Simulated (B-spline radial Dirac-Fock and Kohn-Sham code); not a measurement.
Subshell cross sections of Th⁴⁺, photon energy 600 eV

System: thorium as Th⁴⁺, configuration [Xe] 4f14 5d10 6s2 6p6.

Input file task.json (cfg lists n, l and occupation; rrms is the nuclear radius in fm):

```json
{"items": [{
  "Z": 90,
  "q": 4,
  "cfg": [[1, 0, 2], [2, 0, 2], [2, 1, 6], [3, 0, 2], [3, 1, 6], [3, 2, 10], [4, 0, 2], [4, 1, 6], [4, 2, 10], [4, 3, 14], [5, 0, 2], [5, 1, 6], [5, 2, 10], [6, 0, 2], [6, 1, 6]],
  "A": 232,
  "rrms": 5.7848,
  "do": ["binding", "quiet", "photo", "scan"],
  "hv": [31.9, 53.9, 57.6, 100.0, 200, 400, 600, 798.0, 1253.6, 2000, 2090.0, 3550.0, 8047.8, 9251.7, 12000.0, 40000]
}]}
```

Command: `python xray_run.py task.json out`

These are calculated numbers from an atomic code on a B-spline grid; the model is Dirac-Hartree-Slater photoionisation with all multipoles and Dirac-Fock thresholds. The asymmetry parameter β is from the dipole term alone. Kinetic energies are from the vacuum level.

The last column is dσ/dΩ = σ/(4π) · [1 − (β/2) P₂(cos θ)] at θ = 0° from the beam of unpolarised light.

```
subshell  electrons  binding (eV)  kinetic (eV)  σ (kb)     β  dσ/dΩ (kb/sr)
   4f5/2          6         388.8         211.2    1650  0.35            108
   4f7/2          8         379.6         220.4    2210  0.37            144
      5s          2         342.1         257.9    32.4  1.38          0.795
   5p1/2          2         279.4         320.6    22.5  0.26           1.56
   5p3/2          4         233.1         366.9     101  0.59           5.67
   5d3/2          4         137.8         462.2    78.8  0.16           5.77
   5d5/2          6         130.9         469.1     128  0.58           7.26
      6s          2         87.23         512.8    8.82  1.54          0.161
   6p1/2          2         66.48         533.5    5.48  0.67          0.290
   6p3/2          4         57.66         542.3    21.0  0.85          0.962
```

Branching ratios of the spin-orbit partners (statistical value in brackets): 4f 1.34 (1.33), 5p 4.48 (2.00), 5d 1.63 (1.50), 6p 3.83 (2.00).
